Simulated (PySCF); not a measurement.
Intended: C₂H₇OSi, charge +1, singlet, geometry from GFN2-xTB (a state made from the parent by changing its charge), MP2/STO-3G (PySCF).

Input for PySCF:
```python
from pyscf import gto, scf, mp

mol = gto.Mole()
mol.atom = '''
    C     1.679491   -0.766761    0.183277
    Si   -0.013842    0.003422   -0.000573
    C    -1.718840   -0.713433    0.297205
    O     0.129601    1.497829   -0.489672
    H     1.861910   -1.101416    1.204342
    H     1.797713   -1.639542   -0.458690
    H     2.456393   -0.045361   -0.080145
    H    -2.325441   -0.689471   -0.610554
    H    -2.260992   -0.149238    1.058992
    H    -1.679054   -1.749449    0.630904
    H    -0.457451    2.225101   -0.702342
'''
mol.basis = 'sto-3g'
mol.charge = 1
mol.spin = 0
mol.verbose = 3
mol.build()

mf = scf.RHF(mol)
mf.max_cycle = 2
mf.kernel()

pt = mp.MP2(mf)
pt.kernel()
print('E(MP2) = %.10f' % pt.e_tot)
```

It wrote (shortened):

```
SCF not converged.
SCF energy = -438.179687302235
E(RMP2) = -438.381589877618  E_corr = -0.201902575382832
E(SCS-RMP2) = -438.395768935294  E_corr = -0.21608163305832
E(MP2) = -438.3815898776
```

Task: Find the mistake and give the fix.

Result: The correlated step ran on an unconverged SCF. The run doesn't converge: `SCF not converged.`. Mend: converge the SCF first.
```diff
 mf = scf.RHF(mol)
-mf.max_cycle = 2
 mf.kernel()
```
The mended run converges to -438.38287 Eh.
